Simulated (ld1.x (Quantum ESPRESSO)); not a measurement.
# An odd input for ld1.x (Quantum ESPRESSO) 7.5 (gold)

Command:

```bash
ld1.x < Au.in > Au.out
```

Input:

```
&input
   title='Au', zed=79., rel=2, dft='PZ', iswitch=3,
   config='[Xe] 4f14 5d10 6s1 6p0', rel_dist='average',
   nld=5, rlderiv=2.05, eminld=-10.0, emaxld=5.0, deld=0.04
 /
 &inputp
   pseudotype=5, lpaw=.true., tm=.true., lloc=-1, rcloc=1.65,
   nlcc=.false.,
   which_augfun='BESSEL', rmatch_augfun=1.40,
   file_pseudopw='Au.UPF', file_wfcaegen='ae.wfc', file_wfcncgen='nc.wfc', file_beta='beta', file_chi='chi', file_wfcusgen='us.wfc'
 /
6
5S  1  0   2.00   0.00  1.25  1.65  0.0
6S  2  0   1.00   0.00  1.25  1.65  0.0
5P  2  1   6.00   0.00  1.40  1.55  0.0
6P  3  1   0.00   0.00  1.40  1.55  0.0
5D  3  2  10.00   0.00  1.60  1.90  0.0
5D  3  2   0.00   0.40  1.60  1.90  0.0
 &test
   configts(1)='5s2 5p6 5d10 6s1 6p0'
 /
```

This is an input that runs to its end, with one change: pseudotype changed from 3 to 5. The unchanged file is no sound one. The ghost test of this file was not conclusive.

Problem. How does the run end?

Solution. The program refuses the input: "ld1_readin: specify correct pseudotype".

```
Program LD1 v.7.5

 %%%%%%%%%%%%%%%%%%%%%%%%%%%%%%%%%%%%%%%%%%%%%%%%%%%%%%%%%%%%%%%%%%%%%%%%%%%%%%
     Error in routine ld1_readin (1):
     specify correct pseudotype
 %%%%%%%%%%%%%%%%%%%%%%%%%%%%%%%%%%%%%%%%%%%%%%%%%%%%%%%%%%%%%%%%%%%%%%%%%%%%%%

     stopping ...
```
